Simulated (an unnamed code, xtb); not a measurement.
One start relaxed at several levels (xtb for GFN2-xTB, else the unnamed code in def2-TZVP with def2 ECPs; the unnamed code runs restricted): Sn(Me)4 (intended: SMILES [CH3][Sn]([CH3])([CH3])[CH3]), reference geometry (rough xTB geometry).

```xyz
17

C      0.9917    -1.4934    -1.2612
Sn    -0.0086    -0.0017    -0.0005
C     -2.1846    -0.3041    -0.0611
C      0.7057    -0.2091     2.0641
C      0.4842     2.0051    -0.7420
H      0.5819    -2.4802    -1.0808
H      2.0537    -1.5166    -1.0416
H      0.8619    -1.2504    -2.3092
H     -2.7002     0.6496    -0.0813
H     -2.5172    -0.8525     0.8135
H     -2.4642    -0.8645    -0.9456
H      0.5941    -1.2332     2.4022
H      1.7524     0.0620     2.1289
H      0.1414     0.4359     2.7286
H      1.4823     2.0177    -1.1651
H     -0.2180     2.3059    -1.5120
H      0.4434     2.7297     0.0629
```
Charge 0, spin multiplicity 1.

Bonds are judged by distance (1.2 times the sum of covalent radii, 1.32 for bridging hydrogen, 1.5 where pieces are held stiffly; atoms across a flat four-ring of two O, N, S or halogen bridges, and doubly bridged s-block atoms, are not joined).

```tsv
level	first stationary point	lowering from it (kcal/mol)	final structure	point group	C–Sn bonds (Å)	C–H bonds (Å)	lowest mode (cm⁻¹)	rough cost (core-s, shared machine)
GFN2-xTB	minimum	0.0	same bonds	Td	2.194 to 2.195	1.084	62	-
PBE	minimum	0.0	same bonds	Td	2.171	1.098	79	800
PBE0	minimum	0.0	same bonds	Td	(withheld)	(withheld)	82	2000
```

Q: Estimate the withheld PBE0 entries.

A: 
- PBE0, C–Sn bonds (Å): 2.150
- PBE0, C–H bonds (Å): 1.091
